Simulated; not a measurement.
Input and output for [closo-1-(CN)B5H4]2- (CH4B5N²⁻).

```yaml
crystal:
  periodic: [false, false, false]
  atoms:
    - {symbol: B, position_ang: [-0.114304, 0.445378, 1.026926]}
    - {symbol: B, position_ang: [0.412691, -1.041051, 0.109824]}
    - {symbol: B, position_ang: [0.552603, 0.510815, -0.510361]}
    - {symbol: B, position_ang: [-1.035590, -0.957439, 0.956570]}
    - {symbol: B, position_ang: [-1.019693, -0.071311, -0.470269]}
    - {symbol: C, position_ang: [1.476430, 1.365005, -1.364171]}
    - {symbol: N, position_ang: [2.190810, 2.025525, -2.024474]}
    - {symbol: H, position_ang: [0.043815, 1.232852, 1.952971]}
    - {symbol: H, position_ang: [1.184278, -1.983040, -0.031540]}
    - {symbol: H, position_ang: [-1.776267, -1.642003, 1.641291]}
    - {symbol: H, position_ang: [-1.914761, 0.115289, -1.286787]}
basis:
  gaussian: {orbitals: aug-cc-pVDZ, fitting: {mean_field: def2-universal-jkfit}}
total_charge: -2
hamiltonian: {xc: {name: B2PLYP}, pseudopotentials: {relativity: none}}
scf: {omitted_lower_state_checks: [starts]}
```

```sh
$ dft run in.yaml --threads 4 --pin off --events-out ev --progress --plain --max-ram 4787MiB
```

Output, abridged:

```
Functional definition: B2PLYP
599 factors; integrals over basis functions are off by at most 2.4e-1 eV
mean field evaluation 1: about -5951.9056 eV, gradient 4.3e1 eV
mean field evaluation 2: about -5951.9047 eV, gradient 4.3e1 eV
mean field evaluation 4: about -5955.9757 eV, gradient 2.4e1 eV
mean field evaluation 8: about -5957.9940 eV, gradient 5.2e-1 eV
mean field evaluation 16: about -5957.9953 eV, gradient 3.4e-4 eV
mean field -5957.99527964 eV, -218.9522880523 hartree, gradient 5.6e-6 eV, S^2 0.000000; 0 other end points of the search recorded, 0 dependent functions left out
7 core orbitals not correlated: weight in the atoms' cores, before any rotation towards them, 1.000 or more for the frozen orbitals, at most 0.000 for the correlated occupied ones
reference -5957.99547684 eV, -218.9522952993 hartree; 15, 15 occupied and 175, 175 virtual orbitals, 599 factors
second order -27.59281896 eV of doubles, -0.00000000 eV of singles
Total energy: -5965.44553795 eV, -219.2260799956 hartree
Checks for a lower state left out: starts
```

It took 4.1 s on 4 threads of Arm Neoverse V2 on a shared host.

Correlated methods freeze 7 core orbitals. A multiply charged anion in the gas phase is held together partly by the finite basis.
